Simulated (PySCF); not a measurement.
Gas-phase reaction: 3 SiH3Br + 3 H2O2 → 3 HBr + 2 H3SiOH + Si(OH)4

Energies from PySCF, thermal terms from the rigid-rotor harmonic-oscillator model, ideal gas at 1 bar. S°(298 K) at PBE0/def2-TZVP differs from the NASA 1993 table for H2O2 (-8 J/mol/K); whether the harmonic model or the table's entry is off was not settled. † marks an energy on the PBE0/def2-TZVP geometry and frequencies; other levels use their own. MP2 freezes the core. All species are closed-shell singlets. Br: all electrons, no relativistic terms. No R ln 2 is added for the mirror-image form of H2O2. H3SiOH: computed as isolated molecules; such fragments, hydroxides, amides, oligomers or adducts are transient or little studied in the gas. MP2 isn't extrapolated to the basis-set limit; its ΔH°(298 K) is -1333.9 kJ in def2-SVP and -1426.5 kJ in def2-TZVPP. The harmonic model lacks anharmonicity and excited electronic states, which grow with temperature; levels with a mode under 35 cm⁻¹ are left out. Internal rotation in H2O2, H3SiOH, Si(OH)4 is treated as a harmonic vibration of one conformer, which makes the entropy rough.

ΔH° and ΔS° at 298 K: BLYP/def2-TZVP† -1266 kJ, -27 J/K; HF/def2-TZVP† -1435 kJ, -27 J/K; MP2/def2-SVP† -1334 kJ, -27 J/K; PBE/def2-SVP -1177 kJ, -32 J/K; r2SCAN/def2-TZVP† -1335 kJ, -27 J/K; ωB97M-V/def2-TZVP† -1344 kJ, -27 J/K.

Question: With the heat capacities included, give log10 K (1 bar) at 500, 600, 800, 1600, 1800 K from BLYP/def2-TZVP†, HF/def2-TZVP†, MP2/def2-SVP†, PBE/def2-SVP, r2SCAN/def2-TZVP†, ωB97M-V/def2-TZVP†.

Answer: 
```tsv
T (K)	BLYP/def2-TZVP†	HF/def2-TZVP†	MP2/def2-SVP†	PBE/def2-SVP	r2SCAN/def2-TZVP†	ωB97M-V/def2-TZVP†
500	131.0	148.7	138.1	121.5	138.2	139.1
600	109.1	123.8	115.0	101.1	115.1	115.9
800	81.8	92.9	86.2	75.7	86.3	86.9
1600	41.1	46.7	43.4	37.9	43.4	43.7
1800	36.6	41.6	38.6	33.7	38.7	38.9
```
